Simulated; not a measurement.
The numbers below are computed, except where a source is named.
Ionisation ladder of berkelium, from Bk22+ to Bk43+. Each ion is in the ground configuration listed by NIST, and IE = E(next ion) - E(this ion). Level of theory: Dirac Kohn-Sham, PBE, spin-unpolarised, spherical densities, finite nucleus; open shells fill j = l - 1/2 first; Fermi nuclear charge, rms radius 5.82 fm (estimated from 0.836 A^(1/3) + 0.57 fm) (a radial shooting solver on a logarithmic mesh with Libxc functionals).

| species | configuration | E (hartree) | IE, Delta-SCF (eV) | <r> HOMO (bohr) | IE, NIST (eV) | kind | error (eV) |
|---|---|---|---|---|---|---|---|
| Bk22+ | [Xe] 4f14 5d7 | -32030.8091 | 590.17 | 0.722 | 590 | theory | +0.2 |
| Bk23+ | [Xe] 4f14 5d6 | -32009.1210 | 621.59 | 0.716 | 621 | theory | +0.6 |
| Bk24+ | [Xe] 4f14 5d5 | -31986.2778 | 653.40 | 0.709 | 652 | theory | +1.4 |
| Bk25+ | [Xe] 4f14 5d4 | -31962.2659 | 701.78 | 0.686 | 700 | theory | +1.8 |
| Bk26+ | [Xe] 4f14 5d3 | -31936.4759 | 735.05 | 0.680 | 733 | theory | +2.0 |
| Bk27+ | [Xe] 4f14 5d2 | -31909.4635 | 768.66 | 0.674 | 768 | theory | +0.7 |
| Bk28+ | [Xe] 4f14 5d1 | -31881.2158 | 802.61 | 0.669 | 800 | theory | +2.6 |
| Bk29+ | [Xe] 4f14 | -31851.7203 | 954.96 | 0.637 | 960 | theory | -5.0 |
| Bk30+ | [Kr] 4d10 4f14 5s2 5p5 | -31816.6264 | 990.84 | 0.633 | 1000 | theory | -9.2 |
| Bk31+ | [Kr] 4d10 4f14 5s2 5p4 | -31780.2137 | 1027.0 | 0.629 | 1040 | theory | -13.0 |
| Bk32+ | [Kr] 4d10 4f14 5s2 5p3 | -31742.4739 | 1063.3 | 0.625 | 1080 | theory | -16.7 |
| Bk33+ | [Kr] 4d10 4f14 5s2 5p2 | -31703.3986 | 1204.7 | 0.568 | 1200 | theory | +4.7 |
| Bk34+ | [Kr] 4d10 4f14 5s2 5p1 | -31659.1254 | 1245.1 | 0.564 | 1240 | theory | +5.1 |
| Bk35+ | [Kr] 4d10 4f14 5s2 | -31613.3707 | 1363.3 | 0.552 | 1360 | theory | +3.3 |
| Bk36+ | [Kr] 4d10 4f14 5s1 | -31563.2710 | 1404.8 | 0.550 | 1410 | theory | -5.2 |
| Bk37+ | [Kr] 4d10 4f14 | -31511.6459 | 1663.3 | 0.309 | 1550 | theory | +113.3 |
| Bk38+ | [Kr] 4d10 4f13 | -31450.5224 | 1734.0 | 0.306 | 1630 | theory | +104.0 |
| Bk39+ | [Kr] 4d10 4f12 | -31386.7984 | 1805.8 | 0.303 | 1720 | theory | +85.8 |
| Bk40+ | [Kr] 4d10 4f11 | -31320.4348 | 1878.7 | 0.300 | 1800 | theory | +78.7 |
| Bk41+ | [Kr] 4d10 4f10 | -31251.3927 | 1952.7 | 0.298 | 1890 | theory | +62.7 |
| Bk42+ | [Kr] 4d10 4f9 | -31179.6337 | 2027.6 | 0.295 | 1970 | theory | +57.6 |
| Bk43+ | [Kr] 4d10 4f8 | -31105.1196 | 2103.6 | 0.292 | 2050 | theory | +53.6 |

Reference values: NIST Atomic Spectra Database (exp. = measured, semi-emp. = semi-empirical, theory = theoretical value adopted there). The ionisation energy per charge of the ion left behind rises most, in proportion, at Bk37+ ([Kr] 4d10 4f14), from 37.967 to 43.770 eV. Spin polarisation and multiplet splitting are left out, so open shells lie too high by an amount that depends on their filling.

Beside tabulated values, note that spin-unpolarised runs miss the spin-polarisation part of the exchange energy of open shells.

Cost: 23 timed runs behind this needed 0.12 to 0.19 s of wall time each (median 0.14 s), on one thread (processor not recorded).
